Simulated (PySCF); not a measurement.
Input and output

Ra(MeCOO)2 (singlet). PySCF 2.14.0, RKS PBE0, Ra CRENBL with ECP78, O def2-SVP, C def2-SVP, H def2-SVP; non-relativistic Hamiltonian with scalar-relativistic core potentials where named; density fitting; no spin-orbit coupling. Purpose: singlet excitations, Tamm-Dancoff PBE0.

```python
mol = gto.M(atom='''
Ra     0.00828     0.00000    -0.00000
O      0.78541     0.79560     2.45161
O     -0.80271    -0.79833     2.43976
C     -0.01264    -0.00259     3.05664
C      0.00145    -0.01395     4.58010
H     -0.84935    -0.58622     4.97933
H      0.94355    -0.47707     4.92518
H     -0.01145     1.01973     4.96415
O      0.78541    -0.79560    -2.45161
O     -0.80271     0.79833    -2.43976
C     -0.01264     0.00259    -3.05664
C      0.00145     0.01395    -4.58010
H     -0.84935     0.58622    -4.97933
H      0.94355     0.47707    -4.92518
H     -0.01145    -1.01973    -4.96415''',
    basis={'Ra': 'CRENBL', 'O': 'def2-SVP', 'C': 'def2-SVP', 'H': 'def2-SVP'},
    ecp={'Ra': 'CRENBL'},
    charge=0, spin=0)
mf = dft.RKS(mol, xc='PBE0')
mf.grids.atom_grid = (50, 194)
mf = mf.density_fit()  # fitting sets: Ra AutoAux, O def2-universal-JKFIT, C def2-universal-JKFIT, H def2-universal-JKFIT
mf.conv_tol = 1e-08; mf.max_cycle = 55
mf.kernel(dm0)  # dm0: converged density of the relaxed state
td = mf.TDA(); td.nstates = 8; td.kernel()
```

Run from Python with OMP_NUM_THREADS=4; the lines above give its settings. Where DIIS fails, smearing, a level shift and second-order steps follow.
It took 77 s on 4 threads of Intel(R) Xeon(R) Platinum 8488C (Sapphire Rapids), on a shared host, from an already converged density.

(1) Where do the frontier levels lie, over both spins?

(2) What does the SCF print?

(3) What are the Mulliken charges and spins?

(4) Which singlet excitations follow (Tamm-Dancoff, 8 states)?

The geometry was relaxed with TPSS (Ra CRENBL with ECP78, O def2-SVP, C def2-SVP, H def2-SVP).

Results:

(1) HOMO -7.01 eV, LUMO -1.20 eV. 

(2) 
```
init E= -480.378225606113
cycle= 1 E= -480.382275024637  delta_E= -0.00405  |g|= 0.0341  |ddm|= 0.943
cycle= 2 E= -480.382156490872  delta_E= 0.000119  |g|= 0.0422  |ddm|= 0.0742
cycle= 3 E= -480.382507681318  delta_E= -0.000351  |g|= 0.00702  |ddm|= 0.0383
cycle= 4 E= -480.382515826393  delta_E= -8.15e-06  |g|= 0.00176  |ddm|= 0.0135
...
cycle= 7 E= -480.382516597537  delta_E= -1.13e-08  |g|= 4.41e-05  |ddm|= 0.000299
cycle= 8 E= -480.382516597907  delta_E= -3.69e-10  |g|= 1.1e-05  |ddm|= 6.87e-05
Extra cycle  E= -480.382516597897  delta_E= 1.02e-11  |g|= 1.32e-05  |ddm|= 5.5e-05
converged SCF energy = -480.382516597897
```

(3) 
```
atom  charge (e)  spin (e)
 Ra1       1.260     0.000
  O2      -0.480     0.000
  O3      -0.475     0.000
  C4       0.187     0.000
  C5      -0.046     0.000
  H6       0.056     0.000
  H7       0.066     0.000
  H8       0.062     0.000
  O9      -0.480     0.000
 O10      -0.475     0.000
 C11       0.187     0.000
 C12      -0.046     0.000
 H13       0.056     0.000
 H14       0.066     0.000
 H15       0.062     0.000
```

(4) 
| state | eV | oscillator strength |
| --- | --- | --- |
| 1 | 4.81 | 0.0329 |
| 2 | 5.03 | 0.0047 |
| 3 | 5.03 | 0.0046 |
| 4 | 5.34 | 0.0000 |
| 5 | 5.41 | 0.0000 |
| 6 | 5.72 | 0.0000 |
| 7 | 5.97 | 0.0001 |
| 8 | 5.98 | 0.0000 |
Functionals without range separation put charge-transfer states too low; the basis has no diffuse functions.
